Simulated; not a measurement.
The numbers below are computed, except where a source is named.
Dy3+, 63 electrons, occupied as [Kr] 4d10 4f9 5s1.75 5p6 6p0.25 (fractional occupations, a model configuration). Level of theory: scalar-relativistic Kohn-Sham, revPBE, spin-polarised, spherical densities, finite nucleus; open shells are filled with parallel spins first (spin-orbit coupling, left out, can overturn this in heavy ions); Fermi nuclear charge, rms radius 5.2218 fm (a radial shooting solver on a logarithmic mesh with Libxc functionals).

Radial electron density D(r) = 4 pi r^2 rho(r):

```
   r/bohr * D(r) (the largest magnitude, 115, reaches the edge; | marks zero)
 0.000759 |*
 0.001029 | *
 0.001394 |   *
 0.001889 |     *
 0.002581 |         *
 0.003498 |             *
 0.004741 |                    *
 0.006425 |                           *
 0.008708 |                                   *
   0.0118 |                                        *
  0.01599 |                                         *
  0.02168 |                                      *
  0.02961 |                                    *
  0.04014 |                                          *
  0.05439 |                                                     *
  0.07372 |                                                      *
  0.09991 |                                            *
   0.1354 |                                           *
   0.1835 |                                                 *
   0.2487 |                                    *
   0.3398 |                     *
   0.4605 |                         *
   0.6241 |                    *
   0.8458 |          *
    1.146 |     *
    1.553 |   *
    2.105 |*
    2.853 *
    3.898 *
    5.283 *
     7.16 *
```

D(r) has 4 maxima, at r = 0.0145, 0.0649, 0.182, 0.495 bohr, and minima at 0.0278, 0.119, 0.354 bohr, inside which lie 1.92, 11.15, 29.45 electrons.

Cost: the run behind this needed 0.36 s on one thread of Arm Neoverse N1. The host was shared, so the time is rough.
